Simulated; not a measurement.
Question: Ionisation ladder of polonium, from Po XXIII to Po XLIV. Each ion is in the ground configuration listed by NIST, and IE = E(next ion) - E(this ion). Calculated with a radial shooting solver on a logarithmic mesh with Libxc functionals: Dirac Kohn-Sham, relativistic LDA (MacDonald-Vosko exchange, VWN5 correlation), spin-unpolarised, spherical densities, finite nucleus; open shells fill j = l - 1/2 first; Fermi nuclear charge, rms radius 5.5628 fm.

| species | configuration | IE, Delta-SCF (eV) | -e(HOMO) (eV) | HOMO | <r> HOMO (bohr) |
|---|---|---|---|---|---|
| Po XXIII | [Kr] 4d10 4f14 5s2 | 658.88 | 643.62 | 5s1/2 | 0.739 |
| Po XXIV | [Kr] 4d10 4f14 5s1 | 689.41 | 674.15 | 5s1/2 | 0.733 |
| Po XXV | [Kr] 4d10 4f14 | 783.56 | 758.08 | 4f7/2 | 0.409 |
| Po XXVI | [Kr] 4d10 4f13 | 835.32 | 809.24 | 4f7/2 | 0.403 |
| Po XXVII | [Kr] 4d10 4f12 | 888.25 | 861.59 | 4f7/2 | 0.398 |
| Po XXVIII | [Kr] 4d10 4f11 | 942.35 | 915.11 | 4f7/2 | 0.392 |
| Po XXIX | [Kr] 4d10 4f10 | 997.59 | 969.78 | 4f7/2 | 0.387 |
| Po XXX | [Kr] 4d10 4f9 | 1054.0 | 1025.6 | 4f7/2 | 0.382 |
| Po XXXI | [Kr] 4d10 4f8 | 1111.4 | 1082.5 | 4f7/2 | 0.377 |
| Po XXXII | [Kr] 4d10 4f7 | 1170.0 | 1140.6 | 4f7/2 | 0.373 |
| Po XXXIII | [Kr] 4d10 4f6 | 1238.2 | 1207.9 | 4f5/2 | 0.364 |
| Po XXXIV | [Kr] 4d10 4f5 | 1299.4 | 1268.6 | 4f5/2 | 0.360 |
| Po XXXV | [Kr] 4d10 4f4 | 1361.7 | 1330.4 | 4f5/2 | 0.356 |
| Po XXXVI | [Kr] 4d10 4f3 | ? | 1393.2 | 4f5/2 | 0.352 |
| Po XXXVII | [Kr] 4d10 4f2 | 1489.5 | 1457.1 | 4f5/2 | 0.348 |
| Po XXXVIII | [Kr] 4d10 4f1 | 1555.0 | 1522.0 | 4f5/2 | 0.344 |
| Po XXXIX | [Kr] 4d10 | 1864.1 | 1833.4 | 4d5/2 | 0.369 |
| Po XL | [Kr] 4d9 | 1926.0 | 1895.0 | 4d5/2 | 0.366 |
| Po XLI | [Kr] 4d8 | ? | 1957.1 | 4d5/2 | 0.364 |
| Po XLII | [Kr] 4d7 | ? | 2019.9 | 4d5/2 | 0.361 |
| Po XLIII | [Kr] 4d6 | ? | 2083.2 | 4d5/2 | 0.359 |
| Po XLIV | [Kr] 4d5 | 2179.3 | 2147.1 | 4d5/2 | 0.357 |

Estimate the withheld Delta-SCF values.

Answer: Po XXXVI: 1425.1 eV (NIST 1440); Po XLI: 1988.4 eV (NIST 1986); Po XLII: 2051.5 eV (NIST 2052); Po XLIII: 2115.1 eV (NIST 2115).

Beside tabulated values, note that spin-unpolarised runs miss the spin-polarisation part of the exchange energy of open shells.

Run times: 23 timed runs behind this took 0.09 to 0.13 s of wall time each (median 0.11 s), on one thread (processor not recorded).
